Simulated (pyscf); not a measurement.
Single points on ωB97X-D3(BJ)/def2-SVP structures (PySCF, gas phase). Correlated levels are frozen-core, on RHF or UHF. ΔMP2 is the change of the MP2 total energy from the triple- to the quadruple-zeta basis.

HO–CH₂–AlH₂ -> H₃C–O–AlH₂
Surface: singlet. Broken: Al–C, H–O. Formed: C–H, Al–O. Give ΔE‡ and ΔE from CCSD(T)/def2-TZVPP + ΔMP2(QZVPP), relative to the reactant's lowest minimum found.

ΔE‡ = 47.1 kcal/mol, ΔE = -32.2 kcal/mol. Zero-point energy shifts the barrier by -3.4 kcal/mol. It is a concerted two-bond exchange, with an imaginary mode of 1631i cm⁻¹. On the product side the descent ends in a point that may be a rotor saddle (no frequency run), 2.1 kcal/mol over the lowest minimum found and 76.6 kcal/mol under the saddle at ωB97X-D3(BJ)/def2-TZVP. What is counted as formed (Al–O) is already present as a longer contact within the reactant molecule. HO–CH₂–AlH₂ is closed by a dative Al–O contact. HO–CH₂–AlH₂ lies 56.8 kcal/mol over its isomer H₃C–AlH–OH (electronic energy, ωB97M-D3(BJ)/def2-TZVP). H₃C–O–AlH₂ lies 24.5 kcal/mol over its isomer H₃C–AlH–OH (electronic energy, ωB97M-D3(BJ)/def2-TZVP). One saddle was located; it need not be the lowest between these sides. The CCSD(T) − MP2 part came from the unnamed code, without density fitting, on the same reference.
